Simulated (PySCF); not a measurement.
C₂H₃N, triplet, geometry from GFN2-xTB (a higher spin typed on purpose: for a closed-shell molecule this is an excited state). Base run: DF-SVWN5/d-aug-cc-pVDZ in PySCF.

Here is a job for PySCF.
```python
from pyscf import gto, scf, dft
import numpy

mol = gto.Mole()
mol.atom = '''
    C    -1.07799219    0.02838501    0.00627118
    C     0.34217185   -0.47008600    0.13522217
    N     1.23983392    0.32551057   -0.11379751
    H    -1.55551587   -0.60779227   -0.73783391
    H    -1.53194100   -0.09395255    0.98882234
    H    -1.17645856    1.07337678   -0.30336599
'''
mol.basis = 'd-aug-cc-pvdz'
mol.spin = 2
mol.verbose = 4
mol.build()
print('smallest overlap eigenvalue', numpy.linalg.eigvalsh(mol.intor('int1e_ovlp'))[0])

mf = dft.UKS(mol)
mf.xc = 'lda,vwn'
mf = mf.density_fit(auxbasis='def2-universal-jkfit')
mf.kernel()
```

Each row names what was changed in the base input. The `remove_linear_dep_` rows call `scf.addons.remove_linear_dep_(mf, threshold=t, lindep=t)`, with `lindep`, which decides whether the removal is switched on at all, set to the same value t as the threshold.

```json
[
 {"change": "base", "ΔE vs base (µEh)": "0.0", "basis functions": "135", "orbitals kept": "135", "dipole (D)": "2.67", "SCF cycles": "10", "outcome": "converged"},
 {"change": "remove_linear_dep_ threshold = 1e-2", "ΔE vs base (µEh)": "-", "basis functions": "135", "orbitals kept": "-", "dipole (D)": "-", "SCF cycles": "50", "outcome": "not converged"},
 {"change": "remove_linear_dep_ threshold = 1e-8", "ΔE vs base (µEh)": "0.0", "basis functions": "135", "orbitals kept": "135", "dipole (D)": "2.67", "SCF cycles": "10", "outcome": "converged"},
 {"change": "remove_linear_dep_ threshold = 1e-4", "ΔE vs base (µEh)": "-", "basis functions": "135", "orbitals kept": "-", "dipole (D)": "-", "SCF cycles": "50", "outcome": "not converged"},
 {"change": "remove_linear_dep_ threshold = 1e-5", "ΔE vs base (µEh)": "19.6", "basis functions": "135", "orbitals kept": "134", "dipole (D)": "2.67", "SCF cycles": "11", "outcome": "converged"},
 {"change": "remove_linear_dep_ threshold = 1e-6", "ΔE vs base (µEh)": "0.0", "basis functions": "135", "orbitals kept": "135", "dipole (D)": "2.67", "SCF cycles": "10", "outcome": "converged"},
 {"change": "remove_linear_dep_ threshold = 1e-3", "ΔE vs base (µEh)": "-", "basis functions": "135", "orbitals kept": "-", "dipole (D)": "-", "SCF cycles": "50", "outcome": "not converged"},
 {"change": "cart = on", "ΔE vs base (µEh)": "-7553", "basis functions": "144", "orbitals kept": "143", "dipole (D)": "2.67", "SCF cycles": "10", "outcome": "converged"}
]
```

Open shells are given as the SCF converged; they aren't shown to be the lowest states, and a large step between rows can be another state.
